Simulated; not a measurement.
All values below come from PBE-D3(BJ)/def2-SVP run with an electronic-structure code. No frequencies were computed at this level.

Input:
```yaml
crystal:
  periodic: [false, false, false]
  atoms:
    - { symbol: Al, position_ang: [1.818035, -1.15115, -0.717798] }
    - { symbol: P, position_ang: [0.431804, -2.116462, 1.013307] }
    - { symbol: P, position_ang: [0.292379, 0.294117, -1.878685] }
    - { symbol: P, position_ang: [3.054979, 0.596405, 0.608547] }
    - { symbol: Al, position_ang: [-0.250938, -3.294962, -0.980002] }
    - { symbol: Al, position_ang: [-0.963837, -0.971497, -3.560794] }
    - { symbol: Al, position_ang: [-0.792522, -0.796916, 2.551337] }
    - { symbol: Al, position_ang: [-1.159538, 1.812974, -0.71763] }
    - { symbol: Al, position_ang: [2.285212, 2.298343, 2.082828] }
    - { symbol: P, position_ang: [-2.154777, -2.163691, -1.823965] }
    - { symbol: P, position_ang: [-2.119015, 0.421008, 1.012887] }
    - { symbol: P, position_ang: [0.8413, 0.845454, 3.372647] }
    - { symbol: P, position_ang: [0.580156, 3.059633, 0.607655] }
    - { symbol: Al, position_ang: [-3.297462, -0.267158, -0.979382] }
    - { symbol: H, position_ang: [3.175445, -1.749788, -1.136908] }
    - { symbol: H, position_ang: [1.295435, -2.976058, 1.688271] }
    - { symbol: H, position_ang: [1.146395, 1.152868, -2.584997] }
    - { symbol: H, position_ang: [4.045828, -0.132813, 1.251753] }
    - { symbol: H, position_ang: [3.932064, 1.178629, -0.295971] }
    - { symbol: H, position_ang: [1.031053, -2.79089, -1.895161] }
    - { symbol: H, position_ang: [-0.467202, -4.808222, -0.760711] }
    - { symbol: H, position_ang: [0.021034, -1.880049, -4.350687] }
    - { symbol: H, position_ang: [-1.872079, 0.008656, -4.356475] }
    - { symbol: H, position_ang: [-1.440856, -1.448651, 3.780165] }
    - { symbol: H, position_ang: [-1.769911, 3.165435, -1.136096] }
    - { symbol: H, position_ang: [3.196239, 3.214742, 2.904074] }
    - { symbol: H, position_ang: [-3.069711, -3.084826, -2.31063] }
    - { symbol: H, position_ang: [-2.980675, 1.281711, 1.689076] }
    - { symbol: H, position_ang: [0.174224, 1.612663, 4.316998] }
    - { symbol: H, position_ang: [1.615116, 0.180057, 4.312837] }
    - { symbol: H, position_ang: [-0.152187, 4.050974, 1.246392] }
    - { symbol: H, position_ang: [1.161146, 3.934498, -0.29981] }
    - { symbol: H, position_ang: [-2.79759, 1.015748, -1.89481] }
    - { symbol: H, position_ang: [-4.808944, -0.49018, -0.757661] }
basis:
  gaussian: { orbitals: def2-svp }
hamiltonian:
  xc: pbe
  dispersion: d3bj
relax:
  max_steps: 150
  f_tol: 0.02
scf:
  lower_state_search: "off"
```

Output:

```
Functional definition: PBE
these checks for a lower state are left out or cut short: stability, starts, cluster_reference, orbital_swaps, neighbouring_geometries, increment
3960 factors; their error is unknown
mean field evaluation 1: about -111435.5668 eV, gradient 3.8e1 eV
mean field evaluation 2: about -111436.2988 eV, gradient 3.7e1 eV
mean field evaluation 4: about -111441.6948 eV, gradient 3.7e0 eV
mean field evaluation 8: about -111441.7302 eV, gradient 1.2e-1 eV
mean field evaluation 16: about -111441.5826 eV, gradient 7.8e-5 eV
mean field -111441.58258498 eV, -4095.4026221804 hartree, gradient 1.9e-6 eV, S^2 0.000000; 0 other end points of the search recorded, 0 dependent functions left out
reference -111441.58267026 eV, -4095.4026253141 hartree; 108, 108 occupied and 244, 244 virtual orbitals, 3960 factors
relax step   1: F+E_penalty+E_count = -111443.64257418 eV  Δ(F+E_penalty+E_count) = +0.000e0 eV  max|allowed force component| = 9.943e-1 eV/Å  Δτ_max = 0.0000 Å  (20 SCF iters, accepted)
these checks for a lower state are left out or cut short: stability, starts, cluster_reference, orbital_swaps, neighbouring_geometries, increment
3960 factors; their error is unknown
mean field -111442.15396532 eV, -4095.4236200207 hartree, gradient 3.6e-6 eV, S^2 0.000000; 0 other end points of the search recorded, 0 dependent functions left out
reference -111442.15405142 eV, -4095.4236231847 hartree; 108, 108 occupied and 244, 244 virtual orbitals, 3960 factors
relax step   2: F+E_penalty+E_count = -111444.17652816 eV  Δ(F+E_penalty+E_count) = -5.340e-1 eV  max|allowed force component| = 4.518e-1 eV/Å  Δτ_max = 0.1943 Å  (19 SCF iters, accepted)
these checks for a lower state are left out or cut short: stability, starts, cluster_reference, orbital_swaps, neighbouring_geometries, increment
3960 factors; their error is unknown
mean field evaluation 32: about -111442.3913 eV, gradient 8.0e-2 eV
mean field -111442.23683415 eV, -4095.4266653939 hartree, gradient 2.8e-6 eV, S^2 0.000000; 0 other end points of the search recorded, 0 dependent functions left out
reference -111442.23692007 eV, -4095.4266685515 hartree; 108, 108 occupied and 244, 244 virtual orbitals, 3960 factors
relax step   3: F+E_penalty+E_count = -111444.26154389 eV  Δ(F+E_penalty+E_count) = -8.502e-2 eV  max|allowed force component| = 1.238e-1 eV/Å  Δτ_max = 0.0955 Å  (19 SCF iters, accepted)
these checks for a lower state are left out or cut short: stability, starts, cluster_reference, orbital_swaps, neighbouring_geometries, increment
3960 factors; their error is unknown
mean field -111442.24362244 eV, -4095.4269148587 hartree, gradient 2.6e-6 eV, S^2 0.000000; 0 other end points of the search recorded, 0 dependent functions left out
reference -111442.24370845 eV, -4095.4269180196 hartree; 108, 108 occupied and 244, 244 virtual orbitals, 3960 factors
relax step   4: F+E_penalty+E_count = -111444.27221723 eV  Δ(F+E_penalty+E_count) = -1.067e-2 eV  max|allowed force component| = 2.022e-1 eV/Å  Δτ_max = 0.0722 Å  (20 SCF iters, accepted)
these checks for a lower state are left out or cut short: stability, starts, cluster_reference, orbital_swaps, neighbouring_geometries, increment
3960 factors; their error is unknown
mean field -111442.25327993 eV, -4095.4272697650 hartree, gradient 3.9e-6 eV, S^2 0.000000; 0 other end points of the search recorded, 0 dependent functions left out
reference -111442.25336599 eV, -4095.4272729279 hartree; 108, 108 occupied and 244, 244 virtual orbitals, 3960 factors
relax step   5: F+E_penalty+E_count = -111444.28249380 eV  Δ(F+E_penalty+E_count) = -1.028e-2 eV  max|allowed force component| = 5.367e-2 eV/Å  Δτ_max = 0.0223 Å  (20 SCF iters, accepted)
these checks for a lower state are left out or cut short: stability, starts, cluster_reference, orbital_swaps, neighbouring_geometries, increment
3960 factors; their error is unknown
mean field -111442.25489306 eV, -4095.4273290466 hartree, gradient 3.9e-6 eV, S^2 0.000000; 0 other end points of the search recorded, 0 dependent functions left out
reference -111442.25497921 eV, -4095.4273322126 hartree; 108, 108 occupied and 244, 244 virtual orbitals, 3960 factors
relax step   6: F+E_penalty+E_count = -111444.28289382 eV  Δ(F+E_penalty+E_count) = -4.000e-4 eV  max|allowed force component| = 9.217e-2 eV/Å  Δτ_max = 0.0358 Å  (19 SCF iters, accepted)
these checks for a lower state are left out or cut short: stability, starts, cluster_reference, orbital_swaps, neighbouring_geometries, increment
3960 factors; their error is unknown
mean field evaluation 64: about -111442.2550 eV, gradient 2.8e-6 eV
mean field -111442.25504419 eV, -4095.4273346005 hartree, gradient 4.0e-6 eV, S^2 0.000000; 0 other end points of the search recorded, 0 dependent functions left out
reference -111442.25513035 eV, -4095.4273377669 hartree; 108, 108 occupied and 244, 244 virtual orbitals, 3960 factors
relax step   7: F+E_penalty+E_count = -111444.28541436 eV  Δ(F+E_penalty+E_count) = -2.521e-3 eV  max|allowed force component| = 2.606e-2 eV/Å  Δτ_max = 0.0208 Å  (20 SCF iters, accepted)
these checks for a lower state are left out or cut short: stability, starts, cluster_reference, orbital_swaps, neighbouring_geometries, increment
3960 factors; their error is unknown
mean field -111442.25506837 eV, -4095.4273354889 hartree, gradient 4.2e-6 eV, S^2 0.000000; 0 other end points of the search recorded, 0 dependent functions left out
reference -111442.25515453 eV, -4095.4273386552 hartree; 108, 108 occupied and 244, 244 virtual orbitals, 3960 factors
relax step   8: F+E_penalty+E_count = -111444.28589240 eV  Δ(F+E_penalty+E_count) = -4.780e-4 eV  max|allowed force component| = 1.577e-2 eV/Å  Δτ_max = 0.0188 Å  (20 SCF iters, accepted)
Total energy: -111444.28597856 eV, -4095.5019700619 hartree
Atom 0 at     1.804484    -1.181683    -0.807367 Å, force    -0.002775     0.005473     0.004945 eV/Å
Atom 1 at     0.527000    -2.070261     1.042148 Å, force     0.004197    -0.000377    -0.004302 eV/Å
Atom 2 at     0.304565     0.306087    -1.972674 Å, force    -0.005631    -0.005665     0.004826 eV/Å
Atom 3 at     3.086921     0.565800     0.569278 Å, force     0.008923    -0.006588    -0.008603 eV/Å
Atom 4 at    -0.308458    -3.320056    -0.852266 Å, force     0.015421    -0.002116     0.006341 eV/Å
Atom 5 at    -0.954589    -0.959624    -3.665177 Å, force     0.015772     0.015302    -0.008785 eV/Å
Atom 6 at    -0.800593    -0.804035     2.529510 Å, force     0.003330     0.002966     0.002592 eV/Å
Atom 7 at    -1.191027     1.798386    -0.807534 Å, force     0.005625    -0.002660     0.004586 eV/Å
Atom 8 at     2.184815     2.196313     2.064026 Å, force    -0.001396    -0.001649     0.008562 eV/Å
Atom 9 at    -2.102332    -2.113087    -1.845063 Å, force    -0.008766    -0.007746     0.002584 eV/Å
Atom 10 at    -2.073576     0.516604     1.041790 Å, force    -0.000599     0.004430    -0.004239 eV/Å
Atom 11 at     0.789325     0.793800     3.464737 Å, force    -0.002648    -0.002698    -0.004583 eV/Å
Atom 12 at     0.550388     3.089673     0.568344 Å, force    -0.006405     0.009226    -0.008564 eV/Å
Atom 13 at    -3.318846    -0.325357    -0.852752 Å, force    -0.002085     0.014923     0.006596 eV/Å
Atom 14 at     3.162959    -1.794628    -1.384723 Å, force    -0.001961    -0.000456    -0.000898 eV/Å
Atom 15 at     1.371748    -2.956830     1.783112 Å, force    -0.000717    -0.000161     0.001346 eV/Å
Atom 16 at     1.193330     1.199388    -2.656796 Å, force     0.000383     0.000552    -0.004709 eV/Å
Atom 17 at     4.101885    -0.126185     1.308342 Å, force    -0.001936     0.004234     0.001510 eV/Å
Atom 18 at     3.975560     1.335657    -0.253413 Å, force    -0.002753    -0.003984     0.001609 eV/Å
Atom 19 at     0.949841    -2.706174    -1.757558 Å, force    -0.000953    -0.005106     0.001665 eV/Å
Atom 20 at    -0.427048    -4.905200    -0.714457 Å, force    -0.002330     0.002364    -0.003743 eV/Å
Atom 21 at     0.048977    -1.948168    -4.433967 Å, force    -0.002118    -0.006488    -0.001136 eV/Å
Atom 22 at    -1.947019     0.039404    -4.434921 Å, force    -0.006916    -0.002852    -0.000457 eV/Å
Atom 23 at    -1.556662    -1.564032     3.711201 Å, force    -0.001731    -0.001671    -0.002395 eV/Å
Atom 24 at    -1.810856     3.153724    -1.384895 Å, force    -0.000633    -0.002068    -0.001064 eV/Å
Atom 25 at     3.141815     3.158434     2.906836 Å, force     0.000227     0.000280    -0.001175 eV/Å
Atom 26 at    -3.054340    -3.070278    -2.317758 Å, force     0.001907     0.001985     0.000662 eV/Å
Atom 27 at    -2.964334     1.357139     1.782532 Å, force    -0.000139    -0.000796     0.001237 eV/Å
Atom 28 at     0.115052     1.645801     4.396993 Å, force    -0.000724    -0.000321     0.002100 eV/Å
Atom 29 at     1.645145     0.123101     4.396065 Å, force    -0.000328    -0.000670     0.002299 eV/Å
Atom 30 at    -0.145574     4.103011     1.305915 Å, force     0.004086    -0.002186     0.001511 eV/Å
Atom 31 at     1.316695     3.980145    -0.255671 Å, force    -0.003920    -0.002613     0.001641 eV/Å
Atom 32 at    -2.711290     0.935880    -1.758144 Å, force    -0.004703    -0.000556     0.001823 eV/Å
Atom 33 at    -4.903363    -0.452147    -0.715092 Å, force     0.002297    -0.002307    -0.003782 eV/Å
Dipole moment:     0.612859     0.616146     1.287018 e Å
Checks for a lower state left out: stability, starts, cluster_reference, orbital_swaps, neighbouring_geometries, increment
```

Cost: around 4 core-minutes (rough).
